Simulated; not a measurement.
Starting geometry of a relaxation: [NH3(CH3)]+, start shape: square planar, trans C/H, H/H.

```xyz
8

N     -0.7212     0.0000     0.0000
C      0.6938     0.0000     0.0000
H      1.0577     0.0000     1.0275
H      1.0577    -0.8898    -0.5137
H      1.0577     0.8898    -0.5137
H     -0.7212     0.9819     0.0000
H     -1.7031     0.0000     0.0000
H     -0.7212    -0.9819     0.0000
```
Charge +1, spin multiplicity 1.

Level of theory: PBE-D3(BJ)/def2-TZVP, restricted.

After 12 energy evaluations the energy has fallen by 130.2 kcal/mol and the intended bonds are there, in a shape that is tetrahedral. The end point (C3v): minimum.

Final geometry:
Bond lengths (Å): N1–C2 1.511, N1–H6 1.031, N1–H7 1.031, N1–H8 1.031, C2–H3 1.095, C2–H4 1.095, C2–H5 1.095; angles (°): C2–N1–H6 111.5, C2–N1–H7 111.5, C2–N1–H8 111.5, H6–N1–H7 107.4, H6–N1–H8 107.4, H7–N1–H8 107.4, N1–C2–H3 108.4, N1–C2–H4 108.4, N1–C2–H5 108.4, H3–C2–H4 110.6, H3–C2–H5 110.6, H4–C2–H5 110.6.

Bonds are judged by distance (1.2 times the sum of covalent radii, 1.32 for bridging hydrogen, 1.5 where pieces are held stiffly; atoms across a flat four-ring of two O, N, S or halogen bridges, and doubly bridged s-block atoms, are not joined).
